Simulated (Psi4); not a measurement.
H2Te, triplet, at the geometry of the source list (a higher spin typed on purpose: for a closed-shell molecule this is an excited state) (core potentials on Te). Base run: HF/def2-SVP in Psi4 1.11.

Geometry (Å):
```xyz
3

Te    -0.0017     0.7891     0.0000
H     -1.1391    -0.3980     0.0000
H      1.1408    -0.3910     0.0000
```
Charge 0, spin multiplicity 3.
Orbitals are unrestricted.
All else is at Psi4's defaults (density fitting).
Base energy -268.00801 Eh.

The base run was repeated with changes; each row names its change, and settings that it needs were set with it.

```csv
change,ΔE vs base (kcal/mol),<S^2>,SCF cycles,dipole (D)
base,0.000,2.022,10,0.06
charge = 1; multiplicity = 4,243.0,3.765,12,-
charge = 0; multiplicity = 1,-82.7,0.000,7,0.30
charge = 0; multiplicity = 7,___,___,12,___
charge = 1; multiplicity = 2,103.0,0.763,9,-
charge = 2; multiplicity = 3,___,___,9,-
charge = -1; multiplicity = 2,___,___,9,-
charge = 0; multiplicity = 7; reference = restricted open-shell,432.3,-,12,0.98
charge = 1; multiplicity = 4; reference = restricted open-shell,247.2,-,11,-
charge = 2; multiplicity = 3; reference = restricted open-shell,___,-,7,-
charge = 0; multiplicity = 5,141.8,6.018,9,1.39
charge = 0; multiplicity = 5; reference = restricted open-shell,147.6,-,10,1.48
reference = restricted open-shell,3.25,-,7,0.09
```

**Question.** What belongs in the gaps?

**Answer.** 
- charge = 0; multiplicity = 7, ΔE vs base (kcal/mol): 430.2
- charge = 0; multiplicity = 7, <S^2>: 12.005
- charge = 0; multiplicity = 7, dipole (D): 0.97
- charge = 2; multiplicity = 3, ΔE vs base (kcal/mol): 529.3
- charge = 2; multiplicity = 3, <S^2>: 2.007
- charge = -1; multiplicity = 2, ΔE vs base (kcal/mol): -32.08
- charge = -1; multiplicity = 2, <S^2>: 0.765
- charge = 2; multiplicity = 3; reference = restricted open-shell, ΔE vs base (kcal/mol): 531.2

Open shells are given as the SCF converged; they aren't shown to be the lowest states, and a large step between rows can be another state.

All states are at the same geometry, so the differences are vertical. Another spin state of an ion may lie lower. Anions depend strongly on diffuse functions, and one that lies above the neutral species isn't bound at this level. A row whose <S^2> is well above S(S+1) is a mixture of spin states.
